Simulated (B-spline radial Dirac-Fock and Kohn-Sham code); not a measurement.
Binding energies of Am³⁺ in different valence configurations

Method: Dirac-Fock (average of configuration) total-energy differences with a finite nucleus, the Breit interaction including its frequency dependence, and self-energy and vacuum-polarisation corrections. Computed with a radial atomic solver. Electron correlation is not included.

Reference: the tabulated ground configuration [Rn] 5f6, with 3d5/2 3928.8 eV, 4s 1662.1 eV, 4p3/2 1205.6 eV, 4d5/2 871.7 eV, 5s 406.9 eV, 5f 33.80 eV, Kα1 106459.7 eV, Kβ1 120260.4 eV, Lα1 14615.1 eV, Lβ2 17672.2 eV.

Q: One of these configurations gives the following shifts from the reference, in eV: average energy +14.51, 3d5/2 +13.36, 4s +13.33, 4p3/2 +13.24, 4d5/2 +13.22, 5s +12.70, 5f +9.07, Kα1 -0.80, Kβ1 -1.76, Lα1 -0.87, Lβ2 -0.74. Which?
A. [Rn] 5f5 7s1
B. [Rn] 5f4 7s2
C. [Rn] 5f5 7p1
D. [Rn] 5f5 6d1
E. [Rn] 5f4 6d2

A: E. The others give [Rn] 5f5 7s1: 3d5/2 +8.85; [Rn] 5f5 7p1: 3d5/2 +10.20; [Rn] 5f5 6d1: 3d5/2 +6.52; [Rn] 5f4 7s2: 3d5/2 +18.34.
